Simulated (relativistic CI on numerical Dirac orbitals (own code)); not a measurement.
# Forbidden lines of Es72+

Method of calculation: Dirac-Coulomb-Breit CI, KLI orbitals optimised for each configuration, QED by a radiative potential, unscaled Slater integrals (own radial code, finite nucleus).

Configuration list (outside the closed core [Ne]): 3s²3p⁶3d⁹, 3s²3p⁵3d¹⁰, 3s3p⁶3d¹⁰, 3s²3p⁶3d⁸4s, 3s²3p⁶3d⁸4p, 3s²3p⁴3d¹⁰4s, 3s²3p⁶3d⁸4d, 3s²3p⁵3d⁹4s, 3s²3p⁶3d⁸4f, 3s²3p⁴3d¹⁰4p, 3s²3p⁴3d¹⁰4d, 3s²3p⁶3d⁷4s², 3s²3p⁵3d⁹4p, 3s3p⁵3d¹⁰4s, 3s²3p⁶3d⁷4s4p, 3s²3p⁵3d⁹4d. Levels of other configurations are missing.

| λ vac (Å) | Lower | Upper | Type | A (s⁻¹) | gf | Branching (%) |
| --- | --- | --- | --- | --- | --- | --- |
| 2.6359 | 3s²3p⁶3d⁹ ²D5/2 [1] | 3s²3p⁵3d⁹4p ²F7/2 [195] | E2 | 2.16e+11 | 1.80e-03 | 2.0 |
| 2.6415 | 3s²3p⁶3d⁹ ²D5/2 [1] | 3s²3p⁵3d⁹4p ⁴F9/2 [189] | E2 | 1.98e+11 | 2.07e-03 | 2.3 |
| 2.7601 | 3s²3p⁶3d⁹ ²D5/2 [1] | 3s²3p⁶3d⁸4d ⁴F7/2 [166] | E2 | 3.84e+10 | 3.51e-04 | 3.4 |
| 2.7619 | 3s²3p⁶3d⁹ ²D5/2 [1] | 3s²3p⁶3d⁸4d ²F5/2 [163] | E2 | 4.46e+10 | 3.06e-04 | 2.9 |
| 2.7749 | 3s²3p⁶3d⁹ ²D5/2 [1] | 3s²3p⁶3d⁸4d ⁴G9/2 [146] | E2 | 3.77e+10 | 4.35e-04 | 3.7 |
| 2.7769 | 3s²3p⁶3d⁹ ²D5/2 [1] | 3s²3p⁶3d⁸4d ²P1/2 [141] | E2 | 5.52e+10 | 1.28e-04 | 4.7 |
| 2.7804 | 3s²3p⁶3d⁹ ²D5/2 [1] | 3s²3p⁶3d⁸4f ²G°9/2 [140] | M2 | 2.28e+10 | 2.65e-04 | 6.1 |
| 2.8110 | 3s²3p⁶3d⁹ ²D3/2 [2] | 3s²3p⁶3d⁸4d ²D3/2 [182] | E2 | 2.72e+11 | 1.29e-03 | 3.0 |
| 2.9202 | 3s²3p⁶3d⁹ ²D5/2 [1] | 3s²3p⁵3d⁹4p ²P1/2 [96] | E2 | 2.74e+11 | 7.00e-04 | 3.5 |
| 2.9218 | 3s²3p⁶3d⁹ ²D5/2 [1] | 3s²3p⁶3d⁸4d ²D5/2 [95] | E2 | 1.10e+11 | 8.44e-04 | 7.4 |
| 2.9312 | 3s²3p⁶3d⁹ ²D5/2 [1] | 3s²3p⁵3d⁹4p ²F7/2 [93] | E2 | 2.25e+11 | 2.32e-03 | 2.3 |
| 2.9329 | 3s²3p⁶3d⁹ ²D3/2 [2] | 3s²3p⁶3d⁸4d ⁴P5/2 [172] | E2 | 2.87e+10 | 2.22e-04 | 2.7 |
| 2.9350 | 3s²3p⁶3d⁹ ²D3/2 [2] | 3s²3p⁶3d⁸4d ²F7/2 [167] | E2 | 9.72e+10 | 1.00e-03 | 8.7 |
| 2.9352 | 3s²3p⁶3d⁹ ²D3/2 [2] | 3s²3p⁶3d⁸4d ⁴F7/2 [166] | E2 | 4.05e+10 | 4.19e-04 | 3.6 |
| 2.9361 | 3s²3p⁶3d⁹ ²D3/2 [2] | 3s²3p⁵3d⁹4p ²G7/2 [164] | E2 | 2.80e+11 | 2.90e-03 | 3.9 |
| 2.9368 | 3s²3p⁶3d⁹ ²D5/2 [1] | 3s²3p⁶3d⁸4d ²P3/2 [92] | E2 | 2.75e+11 | 1.42e-03 | 19.8 |
| 2.9373 | 3s²3p⁶3d⁹ ²D3/2 [2] | 3s²3p⁶3d⁸4d ²F5/2 [163] | E2 | 2.15e+11 | 1.67e-03 | 14.1 |
| 2.9380 | 3s²3p⁶3d⁹ ²D5/2 [1] | 3s²3p⁶3d⁸4d ²P1/2 [91] | E2 | 1.23e+11 | 3.17e-04 | 11.1 |
| 2.9389 | 3s²3p⁶3d⁹ ²D3/2 [2] | 3s²3p⁶3d⁸4d ²P1/2 [162] | E2 | 2.04e+11 | 5.29e-04 | 14.0 |
| 2.9423 | 3s²3p⁶3d⁹ ²D5/2 [1] | 3s²3p⁶3d⁸4d ²F7/2 [89] | E2 | 1.13e+11 | 1.18e-03 | 10.4 |
| 2.9445 | 3s²3p⁶3d⁹ ²D3/2 [2] | 3s²3p⁶3d⁸4d ⁴D7/2 [154] | E2 | 6.30e+10 | 6.55e-04 | 6.0 |
| 2.9451 | 3s²3p⁶3d⁹ ²D3/2 [2] | 3s²3p⁵3d⁹4p ⁴F5/2 [152] | E2 | 1.19e+11 | 9.28e-04 | 2.0 |
| 2.9451 | 3s²3p⁶3d⁹ ²D5/2 [1] | 3s²3p⁶3d⁸4d ²D5/2 [88] | E2 | 2.51e+11 | 1.96e-03 | 14.0 |
| 2.9481 | 3s²3p⁶3d⁹ ²D5/2 [1] | 3s²3p⁶3d⁸4d ⁴F9/2 [86] | E2 | 2.19e+11 | 2.86e-03 | 18.2 |
| 2.9483 | 3s²3p⁶3d⁹ ²D5/2 [1] | 3s²3p⁵3d⁹4p ²P3/2 [85] | E2 | 2.54e+11 | 1.32e-03 | 4.8 |
| 2.9497 | 3s²3p⁶3d⁹ ²D3/2 [2] | 3s²3p⁶3d⁸4d ²D3/2 [148] | E2 | 1.10e+11 | 5.72e-04 | 7.6 |
| 2.9519 | 3s²3p⁶3d⁹ ²D3/2 [2] | 3s²3p⁶3d⁸4d ⁴F7/2 [147] | E2 | 4.59e+10 | 4.80e-04 | 4.5 |
| 2.9538 | 3s²3p⁶3d⁹ ²D5/2 [1] | 3s²3p⁶3d⁸4d ²P3/2 [82] | E2 | 5.57e+10 | 2.91e-04 | 3.4 |
| 2.9591 | 3s²3p⁶3d⁹ ²D5/2 [1] | 3s²3p⁵3d⁹4p ²G9/2 [80] | E2 | 2.59e+11 | 3.40e-03 | 8.3 |
| 2.9612 | 3s²3p⁶3d⁹ ²D5/2 [1] | 3s²3p⁵3d⁹4p ⁴D7/2 [79] | E2 | 7.11e+10 | 7.48e-04 | 2.5 |
| 3.5167 | 3s²3p⁶3d⁹ ²D3/2 [2] | 3s²3p⁶3d⁸4s ²S1/2 [34] | E2 | 5.90e+10 | 2.19e-04 | 62.0 |
| 3.5363 | 3s²3p⁶3d⁹ ²D5/2 [1] | 3s²3p⁶3d⁸4s ²P1/2 [23] | E2 | 4.71e+10 | 1.77e-04 | 42.5 |
| 3.5395 | 3s²3p⁶3d⁹ ²D5/2 [1] | 3s²3p⁶3d⁸4s ⁴P3/2 [22] | E2 | 3.42e+10 | 2.57e-04 | 60.5 |
| 3.5424 | 3s²3p⁶3d⁹ ²D5/2 [1] | 3s²3p⁶3d⁸4s ²G9/2 [20] | E2 | 4.77e+10 | 8.98e-04 | 99.9 |
| 3.5482 | 3s²3p⁶3d⁹ ²D5/2 [1] | 3s²3p⁶3d⁸4s ⁴P5/2 [18] | E2 | 3.47e+10 | 3.93e-04 | 70.3 |
| 3.5524 | 3s²3p⁶3d⁹ ²D3/2 [2] | 3s²3p⁶3d⁸4s ²F5/2 [33] | E2 | 7.80e+10 | 8.85e-04 | 99.5 |
| 3.5630 | 3s²3p⁶3d⁹ ²D5/2 [1] | 3s²3p⁶3d⁸4s ⁴F7/2 [16] | E2 | 3.72e+10 | 5.67e-04 | 93.8 |
| 3.8039 | 3s²3p⁶3d⁹ ²D5/2 [1] | 3s²3p⁶3d⁸4s ²S1/2 [10] | E2 | 5.12e+10 | 2.22e-04 | 41.3 |
| 3.8290 | 3s²3p⁶3d⁹ ²D3/2 [2] | 3s²3p⁶3d⁸4s ²P1/2 [23] | E2 | 6.12e+10 | 2.69e-04 | 55.2 |
| 3.8344 | 3s²3p⁶3d⁹ ²D3/2 [2] | 3s²3p⁶3d⁸4s ²G7/2 [21] | E2 | 5.95e+10 | 1.05e-03 | 89.7 |
| 3.8389 | 3s²3p⁶3d⁹ ²D5/2 [1] | 3s²3p⁶3d⁸4s ²D3/2 [9] | E2 | 7.97e+10 | 7.05e-04 | 85.2 |
| 3.8412 | 3s²3p⁶3d⁹ ²D3/2 [2] | 3s²3p⁶3d⁸4s ⁴P3/2 [19] | E2 | 3.73e+10 | 3.30e-04 | 70.1 |
| 3.8419 | 3s²3p⁶3d⁹ ²D5/2 [1] | 3s²3p⁶3d⁸4s ²D5/2 [8] | E2 | 3.05e+10 | 4.05e-04 | 90.2 |
| 3.8540 | 3s²3p⁶3d⁹ ²D5/2 [1] | 3s²3p⁶3d⁸4s ²F7/2 [7] | E2 | 1.01e+11 | 1.80e-03 | 100.0 |
| 3.8585 | 3s²3p⁶3d⁹ ²D3/2 [2] | 3s²3p⁶3d⁸4s ⁴F5/2 [17] | E2 | 4.55e+10 | 6.09e-04 | 81.7 |

Terms are leading LS components. Brackets give the number of a level in order of energy, since labels repeat. The list gives strong lines, with weight on those to low levels, among the lowest 200 of 694 levels, so that lines to higher ones, which can be the strongest, are missing. Levels whose partners in the same complex of configurations lie outside the list can be far off, and so can their lines. Rates are taken at the computed energies, electric ones in the length gauge.

At this charge energies of transitions that change n are usually good to better than 1 %, and those within a shell (Δn = 0) to a few per cent.

LS names give the leading component of a level, which can be under half, so a name can repeat, a term be missing and a line seem to break the LS rules.

Run time: the run behind this took 0.8 s (wall time) on one thread (processor not recorded).
